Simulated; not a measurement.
Program: an electronic-structure code.

Input:

```yaml
crystal:
  lattice:
    - [8.591347, 0.0, 0.0]
    - [0.0, 8.591347, 0.0]
    - [0.0, 0.0, 15.05]
  atoms:
    - { symbol: Al, position: [0.0, 0.0, 0.0664452] }
    - { symbol: Al, position: [0.3333333, 0.0, 0.0664452] }
    - { symbol: Al, position: [0.6666667, 0.0, 0.0664452] }
    - { symbol: Al, position: [0.0, 0.3333333, 0.0664452] }
    - { symbol: Al, position: [0.3333333, 0.3333333, 0.0664452] }
    - { symbol: Al, position: [0.6666667, 0.3333333, 0.0664452] }
    - { symbol: Al, position: [0.0, 0.6666667, 0.0664452] }
    - { symbol: Al, position: [0.3333333, 0.6666667, 0.0664452] }
    - { symbol: Al, position: [0.6666667, 0.6666667, 0.0664452] }
    - { symbol: Al, position: [0.16675515, 0.16675856, 0.21570232] }
    - { symbol: Al, position: [0.50366729, 0.16667482, 0.20312986] }
    - { symbol: Al, position: [0.82979052, 0.16667402, 0.20309674] }
    - { symbol: Al, position: [0.16667446, 0.50366918, 0.20313046] }
    - { symbol: Al, position: [0.50200152, 0.50200123, 0.19871018] }
    - { symbol: Al, position: [0.8313143, 0.50200558, 0.19873035] }
    - { symbol: Al, position: [0.16667372, 0.82979193, 0.20309615] }
    - { symbol: Al, position: [0.5020057, 0.83131461, 0.19873069] }
    - { symbol: Al, position: [0.83134585, 0.83134568, 0.19874442] }
    - { symbol: Al, position: [-0.01676098, -0.01676039, 0.33985689] }
    - { symbol: Al, position: [0.35031583, -0.01687891, 0.33990901] }
    - { symbol: Al, position: [0.66675598, -0.00498741, 0.33703622] }
    - { symbol: Al, position: [-0.01688482, 0.35032288, 0.33991212] }
    - { symbol: Al, position: [0.35048619, 0.35048868, 0.34000977] }
    - { symbol: Al, position: [0.66676042, 0.33794434, 0.33709745] }
    - { symbol: Al, position: [-0.00498253, 0.66675882, 0.33703705] }
    - { symbol: Al, position: [0.33795024, 0.66676393, 0.33709664] }
    - { symbol: Al, position: [0.66659882, 0.66659676, 0.33771508] }
    - { symbol: Al, position: [0.16701171, 0.16702096, 0.43141059] }
basis:
  ecutwfc: 500.0
kpoints:
  mp_grid: { grid: [3, 3, 1] }
hamiltonian:
  xc: r2scan
scf:
  occupations: { method: gaussian, width: 0.1 }
  lower_state_search: "off"
  max_iter: 76
neb:
  images: 3
  f_tol: 0.03
  initial_path: idpp
  max_iterations: 8
  spring: 2.0
  constraints: [{ sites: [0, 1, 2, 3, 4, 5, 6, 7, 8] }]
  final_atoms:
    - { symbol: Al, position: [0.0, 0.0, 0.0664452] }
    - { symbol: Al, position: [0.3333333, 0.0, 0.0664452] }
    - { symbol: Al, position: [0.6666667, 0.0, 0.0664452] }
    - { symbol: Al, position: [0.0, 0.3333333, 0.0664452] }
    - { symbol: Al, position: [0.3333333, 0.3333333, 0.0664452] }
    - { symbol: Al, position: [0.6666667, 0.3333333, 0.0664452] }
    - { symbol: Al, position: [0.0, 0.6666667, 0.0664452] }
    - { symbol: Al, position: [0.3333333, 0.6666667, 0.0664452] }
    - { symbol: Al, position: [0.6666667, 0.6666667, 0.0664452] }
    - { symbol: Al, position: [0.16312387, 0.16667402, 0.20309674] }
    - { symbol: Al, position: [0.5000885, 0.16675856, 0.21570232] }
    - { symbol: Al, position: [0.83700064, 0.16667482, 0.20312986] }
    - { symbol: Al, position: [0.16464765, 0.50200558, 0.19873035] }
    - { symbol: Al, position: [0.50000781, 0.50366918, 0.20313046] }
    - { symbol: Al, position: [0.83533487, 0.50200123, 0.19871018] }
    - { symbol: Al, position: [0.1646792, 0.83134568, 0.19874442] }
    - { symbol: Al, position: [0.50000707, 0.82979193, 0.20309615] }
    - { symbol: Al, position: [0.83533905, 0.83131461, 0.19873069] }
    - { symbol: Al, position: [8.933e-05, -0.00498741, 0.33703622] }
    - { symbol: Al, position: [0.31657237, -0.01676039, 0.33985689] }
    - { symbol: Al, position: [0.68364918, -0.01687891, 0.33990901] }
    - { symbol: Al, position: [9.377e-05, 0.33794434, 0.33709745] }
    - { symbol: Al, position: [0.31644853, 0.35032288, 0.33991212] }
    - { symbol: Al, position: [0.68381954, 0.35048868, 0.34000977] }
    - { symbol: Al, position: [-6.783e-05, 0.66659676, 0.33771508] }
    - { symbol: Al, position: [0.32835082, 0.66675882, 0.33703705] }
    - { symbol: Al, position: [0.67128359, 0.66676393, 0.33709664] }
    - { symbol: Al, position: [0.50034506, 0.16702096, 0.43141059] }
  order_check: true
  n_images: 5
```

Command:

```bash
$ dft run input.yaml --threads 4 --pin off --max-ram 10240MiB --backend cpu --events-out ev --progress --plain --runs-dir out
```

Task: Does this input run?

Result: The program refused the input.

```
Error: YAML parse error: error: line 82 column 3: unknown field `n_images`, expected one of images, spring, climbing, order_check, relax_end_points, f_tol, exx_force_gate, max_iterations, max_displacement, density_extrapolation, optimiser, initial_path, freeze_fraction, magnetization_jump, magnetization_bend, levels_near_fermi, parallel_images, constraints, final_atoms
  --> <input>:82:3
   |
80 |     - { symbol: Al, position: [0.50034506, 0.16702096, 0.43141059] …
81 |   order_check: true
82 |   n_images: 5
   |   ^ unknown field `n_images`, expected one of images, spring, climbing, order_check, relax_end_points, f_tol, exx_force_gate, max_iterations, max_displacement, density_extrapolation, optimiser, initial_path, freeze_fraction, magnetization_jump, magnetization_bend, levels_near_fermi, parallel_images, constraints, final_atoms
83 | checkpoint: { write: ck, compress: false, write_wavefunctions: fals…
```

Timing: the r2SCAN path search behind this (28 atoms in its input) lasted 0.05 s of wall time on 4 threads of Intel Xeon Platinum 8488C (Sapphire Rapids). The host was shared, and the program was a development build.
